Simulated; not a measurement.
Program: an electronic-structure code. Geometries: PBE0-D4/def2-TZVP. ΔE: electronic, gas phase. CCSD(T)/CBS is the MP2 limit (def2-TZVPP, def2-QZVPP) plus CCSD(T) − MP2 in def2-TZVPP, frozen cores. DFT in def2-TZVPP. def2 core potentials past Kr. For Ga, I outer-core shells are correlated without core-valence functions, which leaves a few kJ/mol of doubt a bond. Scalar relativity is left out up to krypton.

`C[SiH](Cl)I` + `[CH3][GaH][F]` → `C[SiH](C)I` + `[F][GaH][Cl]`  (redistribution)

`C[SiH](Cl)I`:

```xyz
8

C    -0.803    0.590   -0.339
Si    0.541   -0.433    0.418
Cl    2.182    0.743    0.781
I     1.160   -2.245   -1.092
H    -1.686   -0.027   -0.521
H    -1.073    1.405    0.338
H    -0.472    1.016   -1.287
H     0.151   -1.050    1.703
```

`[CH3][GaH][F]`:

Z-matrix (Å, degrees):
```
C
Ga 1 1.950
H 1 1.091 2 110.1
H 1 1.093 2 109.4 3 -118.5
H 1 1.091 2 111.7 3 122.0
F 2 1.767 1 114.1 3 28.2
H 2 1.559 1 133.5 3 -152.5
```

`C[SiH](C)I`:

Cartesian coordinates in Å:
```
C 1.228 0.950 0.371
Si 0.103 -0.534 0.373
C -1.197 -0.448 -0.957
I -1.023 -0.656 2.558
H 0.656 1.870 0.510
H 1.759 1.013 -0.583
H 1.966 0.881 1.172
H 0.891 -1.789 0.256
H -1.810 0.449 -0.841
H -0.720 -0.417 -1.942
H -1.853 -1.319 -0.919
```

`[F][GaH][Cl]`:

```xyz
4

F    -0.051   -1.481    0.879
Ga   -0.133   -0.028   -0.082
Cl    1.470    1.314    0.283
H    -1.286    0.195   -1.080
```

```csv
species,LC-ωPBE energy (Eh)
`C[SiH](Cl)I`,-1087.85796
`[CH3][GaH][F]`,-2064.98806
`C[SiH](C)I`,-667.63463
`[F][GaH][Cl]`,-2485.22240
```

Question: Work out ΔE.

Answer: ΔE = (-667.63463) + (-2485.22240) − (-1087.85796) − (-2064.98806) = -0.01101 Eh = -6.9 kcal/mol. CCSD(T)/CBS gives -6.2 kcal/mol.

Largest T1 diagnostic among the species: 0.013.

From BLYP to BHLYP (50 % exact exchange), in def2-TZVPP and without D4, ΔE moves by −1.9 kcal/mol. At CCSD(T), def2-SVP lies −4.6 kcal/mol from the extrapolated value and def2-TZVPP −1.4 kcal/mol.

Wall times of runs on species here (4 to 11 atoms): LC-wPBE/def2-TZVPP single point, 1.8 s on 4 threads; PBE0-D4/def2-TZVPP single point (4 runs), 1.3 to 3.5 s each on 2 to 4 threads; CCSD(T)/def2-SVP single point (4 runs), 1.6 to 7 s each on 2 to 4 threads; PBE0-D4/def2-TZVP relaxation (4 runs), 11 to 21 s each on 2 to 4 threads; PBE0-D4/def2-TZVP vibrational analysis (4 runs), 39 s to 2.9 min each on 2 to 4 threads; CCSD(T)/def2-TZVPP single point (4 runs), 19 s to 3.8 min each on 2 to 4 threads. The processor was Arm Neoverse V2 (where recorded). Some hosts were shared with other jobs. The program was a development build.
